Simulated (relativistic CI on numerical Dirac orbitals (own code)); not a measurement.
Calculated at this level of theory: Dirac-Coulomb-Breit CI, KLI orbitals optimised for each configuration, model QED (radiative potential, 1s self-energy scaled to tabulated hydrogen-like ionisation energies up to Z = 110 and extrapolated), unscaled Slater integrals (own radial code, finite nucleus).

Configurations in the expansion (outside the closed core 1s2): 2s²2p⁴, 2s2p⁵, 2p⁶, 2s²2p³3s, 2s²2p³3p, 2s²2p³3d, 2p⁵3s, 2s2p⁴3s, 2p⁵3p, 2s²2p³4s, 2p⁵3d, 2s²2p³4p, 2s2p⁴3p, 2s²2p²3s², 2s²2p³4d, 2s²2p³4f, 2s2p⁴3d, 2s²2p²3s3p, 2s²2p³5s, 2s²2p²3s3d, 2s²2p³5p, 2s²2p²3p², 2s²2p³5d, 2s²2p³5f, 2s²2p³5g, 2s²2p²3p3d, 2s²2p²3d², 2s2p³3s², 2s2p⁴4s, 2s2p³3s3p, 2s2p⁴4p, 2s2p⁴4d, 2s2p⁴4f, 2s2p³3s3d, 2s2p³3p², 2s2p³3p3d. Levels of other configurations are missing.

At this charge energies of transitions that change n are usually good to better than 1 %, and those within a shell (Δn = 0) to a few per cent.

Outline of the computed level scheme of Fl CVII. Lowest level of each configuration: 2s²2p⁴ ³P2 at 0.0 eV; 2s2p⁵ ³P°2 at 13039.8 eV; 2s²2p³3s ³P°2 at 19251.2 eV; 2s²2p³3p ³D2 at 19473.9 eV; 2s²2p³3d ³D°2 at 23237.8 eV; 2p⁶ ¹S0 at 26338.1 eV; 2s²2p³4s ³P°2 at 29707.4 eV; 2s²2p³4p ³D2 at 29795.1 eV; 2s²2p³4d ³D°2 at 31327.5 eV.

Some strong electric-dipole decays among the lowest 45 levels: 2s²2p³3d ³D°3 → 2s²2p⁴ ³P2 (1.4e+16 s⁻¹); 2s²2p³3d ¹P°1 → 2s²2p⁴ ¹S0 (8.7e+15 s⁻¹); 2s²2p³3d ³D°2 → 2s²2p⁴ ³P2 (6.2e+15 s⁻¹); 2p⁶ ¹S0 → 2s2p⁵ ¹P°1 (4.7e+15 s⁻¹); 2s²2p³4d ³D°3 → 2s²2p⁴ ³P2 (4.4e+15 s⁻¹); 2s2p⁵ ³P°0 → 2s²2p⁴ ³P1 (2.4e+15 s⁻¹); 2s²2p³3s ¹D°2 → 2s²2p⁴ ¹D2 (2.1e+15 s⁻¹); 2s2p⁵ ¹P°1 → 2s²2p⁴ ³P2 (2.0e+15 s⁻¹).

LS names give the leading component of a level, which can be under half, so a name can repeat, a term be missing and a line seem to break the LS rules.

Timing: the run behind this needed 4.7 s of wall time on one thread (processor not recorded).
